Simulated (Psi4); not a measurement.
C2H9AlN, charge +3, singlet, geometry from GFN2-xTB of the parent state (such geometries of metal compounds can be far from the true shape) (a state made from the parent by changing its charge); PBE0/6-31G in Psi4 1.11.

Input for Psi4:
```
memory 2 GB

molecule {
3 1
  Al    0.01199329    0.34667919    0.08755376
  C     1.48758980    0.97761759   -1.04554454
  H     2.45137424    0.54729738   -0.74320267
  H     1.60350287    2.06685546   -1.00634165
  H     1.33428592    0.71009673   -2.09994981
  C    -1.44310664    0.44948260    1.40355889
  H    -2.37780839    0.02622469    1.01099351
  H    -1.66067687    1.48159817    1.70148486
  H    -1.20536768   -0.09981917    2.32396150
  N    -0.05153868   -1.66689595   -0.41781603
  H    -0.72496371   -1.85202661   -1.16430651
  H    -0.33018681   -2.25999863    0.36733153
  H     0.84779964   -2.02138680   -0.75154347
}

set basis 6-31g

energy('pbe0')
print_variables()
```

Output, abridged:

```
   => Loading Basis Set <=

    Name: 6-31G
    Role: ORBITAL
    Keyword: BASIS

         ---------------------------------------------------------
                                   SCF
               by Justin Turney, Rob Parrish, Andy Simmonett
                          and Daniel G. A. Smith
                              RKS Reference
         ---------------------------------------------------------

  ==> Geometry <==

    Molecular point group: c1
    Full point group: C1

    Geometry (in Angstrom), charge = 3, multiplicity = 1:

       Center              X                  Y                   Z               Mass
    ------------   -----------------  -----------------  -----------------  -----------------
         AL           0.011005252898     0.323380978088     0.081566368116    26.981538530000
         C            1.486601762898     0.954319378088    -1.051531931884    12.000000000000
         H            2.450386202898     0.523999168088    -0.749190061884     1.007825032230
         H            1.602514832898     2.043557248088    -1.012329041884     1.007825032230
         H            1.333297882898     0.686798518088    -2.105937201884     1.007825032230
         C           -1.444094677102     0.426184388088     1.397571498116    12.000000000000
         H           -2.378796427102     0.002926478088     1.005006118116     1.007825032230
         H           -1.661664907102     1.458299958088     1.695497468116     1.007825032230
         H           -1.206355717102    -0.123117381912     2.317974108116     1.007825032230
         N           -0.052526717102    -1.690194161912    -0.423803421884    14.003074004430
         H           -0.725951747102    -1.875324821912    -1.170293901884     1.007825032230
         H           -0.331174847102    -2.283296841912     0.361344138116     1.007825032230
         H            0.846811602898    -2.044685011912    -0.757530861884     1.007825032230

  Running in c1 symmetry.

  Rotational constants: A =      0.20371  B =      0.13168  C =      0.08353 [cm^-1]
  Rotational constants: A =   6107.15084  B =   3947.78552  C =   2504.21453 [MHz]
  Nuclear repulsion =  158.710304534177823

  Charge       = 3
  Multiplicity = 1
  Electrons    = 38
  Nalpha       = 19
  Nbeta        = 19

  ==> Algorithm <==

  SCF Algorithm Type is DF.
  DIIS enabled.
  MOM disabled.
  Fractional occupation disabled.
  Guess Type is SAD.
  Energy threshold   = 1.00e-06
  Density threshold  = 1.00e-06
  Integral threshold = 1.00e-12

  ==> Primary Basis <==

  Basis Set: 6-31G
    Blend: 6-31G
    Number of shells: 40
    Number of basis functions: 58
    Number of Cartesian functions: 58
    Spherical Harmonics?: false
    Max angular momentum: 1

  ==> DFT Potential <==

   => LibXC <=

    Version 7.1.2
    S. Lehtola, C. Steigemann, M. J. T. Oliveira, and M. A. L. Marques,  SoftwareX 7, 1–5 (2018) (10.1016/j.softx.2017.11.002)

   => Composite Functional: PBE0 <=

    PBE0 Hyb-GGA Exchange-Correlation Functional

    C. Adamo and V. Barone,  J. Chem. Phys. 110, 6158 (1999) (10.1063/1.478522)
    M. Ernzerhof and G. E. Scuseria,  J. Chem. Phys. 110, 5029 (1999) (10.1063/1.478401)

    Deriv               =              1
    GGA                 =           TRUE
    Meta                =          FALSE

    Exchange Hybrid     =           TRUE
    MP2 Hybrid          =          FALSE

   => Exchange Functionals <=

    0.7500   Perdew, Burke & Ernzerhof

   => Exact (HF) Exchange <=

    0.2500               HF

   => Correlation Functionals <=

    1.0000   Perdew, Burke & Ernzerhof

   => LibXC Density Thresholds  <==

    XC_HYB_GGA_XC_PBEH:  1.00E-15

   => Molecular Quadrature <=

    Radial Scheme          =       TREUTLER
    Pruning Scheme         =           NONE
    Nuclear Scheme         =       TREUTLER

    Blocking Scheme        =         OCTREE
    BS radius alpha        =              1
    Pruning alpha          =              1
    Radial Points          =             75
    Spherical Points       =            302
    Total Points           =         280342
    Total Blocks           =           2131
    Max Points             =            256
    Max Functions          =             57
    Weights Tolerance      =       1.00E-15

   => Loading Basis Set <=

    Name: (6-31G AUX)
    Role: JKFIT
    Keyword: DF_BASIS_SCF

  ==> Integral Setup <==

  SCF_SUBTYPE=INCORE selected. In-core MEM_DF algorithm will be used.
  Using in-core AOs.

  ==> MemDFJK: Density-Fitted J/K Matrices <==

    J tasked:                   Yes
    K tasked:                   Yes
    wK tasked:                   No
    Algorithm:                 Core
    Schwarz Cutoff:           1E-12
    Mask sparsity (%):       1.0702
    Fitting Condition:        1E-10

   => Auxiliary Basis Set <=

  Basis Set: (6-31G AUX)
    Blend: CC-PVDZ-JKFIT
    Number of shells: 189
    Number of basis functions: 598
    Number of Cartesian functions: 598
    Spherical Harmonics?: false
    Max angular momentum: 3

  Minimum eigenvalue in the overlap matrix is 1.5935513119E-02.
  Reciprocal condition number of the overlap matrix is 3.2362375481E-03.
    Using symmetric orthogonalization.

  ==> Pre-Iterations <==

  SCF Guess: Superposition of Atomic Densities via on-the-fly atomic UHF (no occupation information).

   -------------------------
    Irrep   Nso     Nmo
   -------------------------
     A         58      58
   -------------------------
    Total      58      58
   -------------------------

  ==> Iterations <==

                           Total Energy        Delta E     RMS |[F,P]|

   @DF-RKS iter SAD:  -377.62055870200561   -3.77621e+02   0.00000e+00
   @DF-RKS iter   1:  -376.70073933062258    9.19819e-01   1.03409e-02 ADIIS/DIIS
   @DF-RKS iter   2:  -376.13080877396828    5.69931e-01   1.69086e-02 ADIIS/DIIS
   @DF-RKS iter   3:  -376.80785631276797   -6.77048e-01   6.40162e-03 ADIIS/DIIS
   @DF-RKS iter   4:  -376.88471328511167   -7.68570e-02   1.69103e-03 ADIIS/DIIS
   @DF-RKS iter   5:  -376.89106635590218   -6.35307e-03   4.11113e-04 ADIIS/DIIS
   @DF-RKS iter   6:  -376.88606853125680    4.99782e-03   1.35345e-03 ADIIS/DIIS
   @DF-RKS iter   7:  -376.89147746177287   -5.40893e-03   4.26632e-05 DIIS
   @DF-RKS iter   8:  -376.89148221703522   -4.75526e-06   8.52568e-06 DIIS
   @DF-RKS iter   9:  -376.89148245942494   -2.42390e-07   3.10957e-06 DIIS
   @DF-RKS iter  10:  -376.89148250070230   -4.12774e-08   1.49943e-06 DIIS
   @DF-RKS iter  11:  -376.89148251104064   -1.03383e-08   7.16688e-07 DIIS
  Energy and wave function converged.

  ==> Post-Iterations <==

   Electrons on quadrature grid:
      Ntotal   =   37.9999694991 ; deviation = -3.050e-05

    Orbital Energies [Eh]
    ---------------------

    Doubly Occupied:

       1A    -56.946272     2A    -15.014861     3A    -10.901636
       4A    -10.901497     5A     -4.953376     6A     -3.486145
       7A     -3.483171     8A     -3.478455     9A     -1.510386
      10A     -1.361977    11A     -1.353585    12A     -1.096995
      13A     -1.092646    14A     -1.068743    15A     -1.046688
      16A     -1.044798    17A     -1.042131    18A     -1.036215
      19A     -0.959474

    Virtual:

      20A     -0.920206    21A     -0.647898    22A     -0.616742
      23A     -0.536615    24A     -0.436163    25A     -0.432888
      26A     -0.392435    27A     -0.387659    28A     -0.386151
      29A     -0.383044    30A     -0.369236    31A     -0.361039
      32A     -0.356218    33A     -0.285548    34A     -0.282044
      35A     -0.273499    36A     -0.237906    37A     -0.182057
      38A     -0.057492    39A     -0.054755    40A      0.051647
      41A      0.060186    42A      0.084650    43A      0.119053
      44A      0.193774    45A      0.273217    46A      0.294221
      47A      0.363592    48A      0.375418    49A      0.380923
      50A      0.390580    51A      0.401651    52A      0.406210
      53A      0.425805    54A      0.467311    55A      0.528080
      56A      0.534927    57A      0.658581    58A      0.789988

    Final Occupation by Irrep:
              A
    DOCC [    19 ]
    NA   [    19 ]
    NB   [    19 ]

  @DF-RKS Final Energy:  -376.89148251104064

   => Energetics <=

    Nuclear Repulsion Energy =            158.7103045341778227
    One-Electron Energy =                -806.8715412311955788
    Two-Electron Energy =                 300.4482294804256526
    DFT Exchange-Correlation Energy =     -29.1784752944484893
    Empirical Dispersion Energy =           0.0000000000000000
    VV10 Nonlocal Energy =                  0.0000000000000000
    Total Energy =                       -376.8914825110406355

Computation Completed

Properties will be evaluated at   0.000000,   0.000000,   0.000000 [a0]

Properties computed using the SCF density matrix

 Multipole Moments:

 ------------------------------------------------------------------------------------
     Multipole            Electronic (a.u.)      Nuclear  (a.u.)        Total (a.u.)
 ------------------------------------------------------------------------------------

 L = 1.  Multiply by 2.5417464519 to convert [e a0] to [Debye]
 Dipole X            :          0.0749463           -0.0765516           -0.0016052
 Dipole Y            :          1.9697604           -1.8051165            0.1646439
 Dipole Z            :          0.5003225           -0.4638957            0.0364268
 Magnitude           :                                                    0.1686330

 ------------------------------------------------------------------------------------

  Variable Map:
  ----------------------------------------------------------------------------
  "CURRENT ENERGY"              =>    -376.891482511041
  "CURRENT REFERENCE ENERGY"    =>    -376.891482511041
  "DD SOLVATION ENERGY"         =>       0.000000000000
  "DFT FUNCTIONAL TOTAL ENERGY" =>    -376.891482511041
  "DFT TOTAL ENERGY"            =>    -376.891482511041
  "DFT VV10 ENERGY"             =>       0.000000000000
  "DFT XC ENERGY"               =>     -29.178475294448
  "GRID ELECTRONS ALPHA"        =>      18.999984749565
  "GRID ELECTRONS BETA"         =>      18.999984749565
  "GRID ELECTRONS TOTAL"        =>      37.999969499130
  "NUCLEAR REPULSION ENERGY"    =>     158.710304534178
  "ONE-ELECTRON ENERGY"         =>    -806.871541231196
  "PCM POLARIZATION ENERGY"     =>       0.000000000000
  "PE ENERGY"                   =>       0.000000000000
  "SCF ITERATION ENERGY"        =>    -376.891482511041
  "SCF ITERATIONS"              =>      11.000000000000
  "SCF TOTAL ENERGY"            =>    -376.891482511041
  "TWO-ELECTRON ENERGY"         =>     300.448229480426
  "XC GRID RADIAL POINTS"       =>      75.000000000000
  "XC GRID SPHERICAL POINTS"    =>     302.000000000000
  "XC GRID TOTAL POINTS"        =>  280342.000000000000

  Array Variable Map:
  ----------------------------------------------------------------------------
  "CURRENT DIPOLE"              =>      -0.001605214923 ... 0.036426816258 1 by 3
  "SCF DIPOLE"                  =>      -0.001605214923 ... 0.036426816258 1 by 3
  "SCF TOTAL ENERGIES"          =>    -377.620558702006 ... -376.891482511041 1 by 12
```
